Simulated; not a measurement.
`CB[C@@H]1O[C@@H]1N`. The species carries charge 0 and has multiplicity 1. All single points use the PBE0-D4/def2-TZVP geometry. It is one conformer, not always the lowest.

```xyz
14

C     0.414    0.963    1.442
B    -0.552    0.028    0.583
C    -0.839    0.508   -0.936
O    -1.282   -0.668   -1.694
C     0.067   -0.497   -1.477
N     0.433   -1.166   -0.209
H     0.832    0.447    2.313
H    -0.150    1.816    1.833
H     1.252    1.382    0.870
H    -1.450   -0.523    1.174
H    -1.047    1.451   -1.428
H     0.748   -0.527   -2.322
H     0.161   -2.144   -0.183
H     1.413   -1.071    0.034
```

Question: What is the dipole moment at ωB97M-V/def2-TZVPP? (Best estimate.)

Answer: Computed: 3.93 D, with components (3.53, -1.40, -1.00) D in this frame, pointing from negative to positive charge.

Question: And with PBE, r2SCAN, B3LYP? (Estimate.)

Answer: The calculation gave: PBE 3.83 D, r2SCAN 3.88 D, B3LYP 3.88 D.

Question: Give the Mulliken charges with ωB97M-V, B3LYP, r2SCAN in def2-TZVPP. (Estimate.)

Answer: the program gave:
```csv
atom,ωB97M-V,B3LYP,r2SCAN
C1,-0.42,-0.37,-0.30
B2,-0.10,0.04,0.07
C3,0.02,0.01,0.03
O4,-0.33,-0.35,-0.34
C5,0.03,0.03,0.06
N6,-0.04,-0.09,-0.04
H7,0.11,0.08,0.05
H8,0.11,0.09,0.06
H9,0.07,0.05,0.02
H10,0.07,0.00,-0.03
H11,0.10,0.09,0.05
H12,0.13,0.13,0.09
H13,0.14,0.15,0.15
H14,0.13,0.14,0.14
```

B3LYP here is the variant with VWN-RPA as its local correlation; programs differ in this.

Wall-clock times of runs on this molecule (14 atoms): PBE0-D4/def2-TZVPP single point, 3.9 s; B97M-V/def2-TZVPP single point, 12 s; wB97M-V/def2-TZVPP single point, 15 s; PBE0-D4/def2-TZVP relaxation, 34 s; PBE0-D4/def2-TZVP vibrational analysis, 4.2 min. They ran on 4 threads of Arm Neoverse V2. The hosts were shared with other jobs. The program was a development build.
